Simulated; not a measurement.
## What each rung costs, and what it gives

The pair of SiH3F (SMILES [SiH3]F, atoms 1–5) and CH3F (SMILES CF, atoms 6–10), both closed shells, in one local arrangement (a lower one may exist), relaxed at PBE0-D4/def2-TZVP:

| atom | x (Å) | y (Å) | z (Å) |
| --- | --- | --- | --- |
| Si1 | 0.1120 | 0.0458 | -1.9453 |
| F2 | -0.6023 | -1.0906 | -1.0654 |
| H3 | 1.5500 | 0.0866 | -1.6005 |
| H4 | -0.5507 | 1.3423 | -1.6842 |
| H5 | -0.0609 | -0.3382 | -3.3685 |
| C6 | -0.1168 | -0.0507 | 1.9773 |
| F7 | 0.4404 | 0.7975 | 1.0383 |
| H8 | 0.6728 | -0.3999 | 2.6456 |
| H9 | -0.5749 | -0.8933 | 1.4586 |
| H10 | -0.8697 | 0.5006 | 2.5440 |

Interaction energies are counterpoise-corrected; the time is that of the whole pair.

Basis: as named in each row; cores frozen in the correlated methods. B3LYP uses VWN-RPA correlation. Extrapolation: Hartree–Fock as exp(−7.88 √X), correlation as X^−2.97.

Times are rough, for one single point on 4 threads of a shared host (AMD EPYC 9R45).

The estimate by CCSD(T) at an estimated basis limit (MP2 extrapolated from triple and quadruple zeta, plus CCSD(T) − MP2 in triple zeta) is -11.0 kJ/mol.

| method | basis | time (s) | interaction energy (kJ/mol) | method less estimate |
| --- | --- | --- | --- | --- |
| HF | STO-3G | under 1 | 0.8 | 11.8 |
| PBE-D4 | STO-3G | under 1 | -4.6 | 6.4 |
| SPW92 | def2-SVP | under 1 | -14.7 | -3.7 |
| B3LYP-D4 | 6-31G | under 1 | -14.1 | -3.1 |
| PBE-D4 | def2-SVP | under 1 | -10.2 | 0.9 |
| PBE0-D4 | def2-SVP | under 1 | -10.7 | 0.3 |
| PBE-D4 | def2-TZVPPD | under 1 | -10.5 | 0.6 |
| revPBE-D4 | def2-TZVPPD | under 1 | -8.8 | 2.2 |
| BLYP-D4 | def2-TZVPPD | under 1 | -9.7 | 1.3 |
| CCSD(T) | def2-SVP | under 1 | -5.9 | 5.1 |
| wB97M-V | def2-SVP | under 1 | -10.5 | 0.5 |
| PBE0-D4 | def2-TZVPPD | 1 | -10.6 | 0.4 |
| B3LYP-D4 | def2-TZVPPD | 1 | -10.9 | 0.1 |
| HSE06-D4 | def2-TZVPPD | 1 | -10.5 | 0.5 |
| r2SCAN-D4 | def2-TZVPPD | 1 | -11.5 | -0.5 |
| B2PLYP | def2-TZVPPD | 2 | -6.9 | 4.1 |
| wB97X-V | def2-TZVPPD | 2 | -11.4 | -0.4 |
| B97M-V | def2-TZVPPD | 2 | -11.1 | -0.1 |
| wB97M-V | def2-TZVPPD | 2 | -11.3 | -0.3 |
| MP2 | def2-QZVPPD | 6 | -9.8 | 1.2 |
| CCSD(T) | def2-TZVPPD | 40 | -9.9 | 1.1 |

The T1 diagnostic stays at or below 0.012.
